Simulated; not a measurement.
Gas-phase electronic energies from the program, PBE0-D4/def2-TZVP geometries. CCSD(T)/CBS adds triple-zeta CCSD(T) − MP2 to the extrapolated MP2 energy (def2 sets, frozen cores). Functionals use def2-TZVPP. def2 core potentials past Kr. For Sb outer-core shells are correlated without core-valence functions, which leaves a few kJ/mol of doubt a bond. Scalar relativity is left out up to krypton. Each species was taken in one conformer, which may not be the lowest.

Reaction (substitution at a C–Zn bond): `O[CH](Cl)[Zn][F]` + `[OH][SbH2]` → `OC(Cl)[O][SbH2]` + `[F][ZnH]`

`O[CH](Cl)[Zn][F]`:

Cartesian coordinates in Å:
```
O -0.429 0.256 1.514
C 0.231 -0.324 0.454
Cl -0.524 -1.935 -0.006
Zn 0.360 0.620 -1.248
F 0.454 1.447 -2.785
H -1.308 0.537 1.244
H 1.216 -0.602 0.827
```

`[OH][SbH2]`:

Cartesian coordinates in Å:
```
O -0.308 -0.616 -0.993
Sb -0.242 0.603 0.557
H -1.134 -0.492 -1.466
H 0.315 -0.599 1.643
H 1.369 1.104 0.259
```

`OC(Cl)[O][SbH2]`:

```xyz
9

O     1.114   -0.549    1.050
C     0.710    0.517    0.272
Cl    2.135    1.529   -0.202
O     0.084    0.151   -0.876
Sb   -1.420   -1.158   -0.665
H     1.781   -1.042    0.556
H     0.099    1.155    0.918
H    -2.106   -0.353    0.688
H    -2.397   -0.250   -1.741
```

`[F][ZnH]`:

```xyz
3

F    -0.301   -1.585    0.427
Zn    0.015    0.077   -0.021
H     0.287    1.508   -0.406
```

```tsv
level	ΔE (kJ/mol)	difference from CCSD(T)/CBS
r2SCANh-D4	-11.8	-7.1
PBE	0.1	4.8
revPBE	6.2	10.9
r2SCAN	-8.7	-4.0
r2SCANh	-10.4	-5.7
RPA@PBE/def2-TZVPP	-14.3	-9.6
CCSD(T)/def2-SVP	-40.4	-35.7
HF/def2-TZVPP	-23.1	-18.4
CCSD(T)/def2-TZVPP	-13.5	-8.8
CCSD/CBS(def2)	-4.9	-0.2
CCSD(T)/CBS	-4.7	0
```

Task: What do rigid-rotor, harmonic-oscillator terms from PBE0-D4/def2-TZVP frequencies (298.15 K, 1 bar) make of the CCSD(T)/CBS value? (Estimate.)

Result: the program gave: ΔZPE = -5.0 kJ/mol, ΔH = -11.1 kJ/mol, ΔS = -28 J/(mol·K), ΔG = -2.8 kJ/mol.

Largest T1 diagnostic among the species: 0.018.

From PBE to PBE0 (25 % exact exchange), in def2-TZVPP and without D4, ΔE moves by −6.5 kJ/mol. Leaving LDA and LC-ωPBE aside and taking each functional with its dispersion term where it has one, the values, not all of them listed here, spread over 16.4 kJ/mol, from B97M-V to PBE-D4. LDA lies −17.7 kJ/mol from PBE without D4. The D4 term adds −7.3 kJ/mol with B3LYP and −4.1 kJ/mol with PBE0; it sums over pairs of atoms, weighted by their polarisabilities, and B3LYP, whose exchange is more repulsive, gets the larger term.

CCSD(T)/CBS has its own doubt, a few kJ/mol and more with outer-core shells, so smaller differences from it don't rank the levels.

B3LYP here is the variant with VWN-RPA as its local correlation; programs differ in this.

Wall times of runs on species here (3 to 9 atoms): PBE-D4/def2-TZVPP single point (4 runs), 0.86 to 2.8 s each; PBE0-D4/def2-TZVPP single point (4 runs), 0.81 to 3.4 s each; r2SCANh-D4/def2-TZVPP single point (4 runs), 1.5 to 5.5 s each; CCSD(T)/def2-SVP single point (2 runs), 0.9 to 8.5 s each; PBE0-D4/def2-TZVP relaxation (4 runs), 4.9 to 54 s each; CCSD(T)/def2-TZVPP single point (2 runs), 12 s to 4.2 min each. They ran on 2 to 4 threads of various AMD EPYC, Arm Neoverse and Intel Xeon processors. The hosts were shared, and the program was a development build.
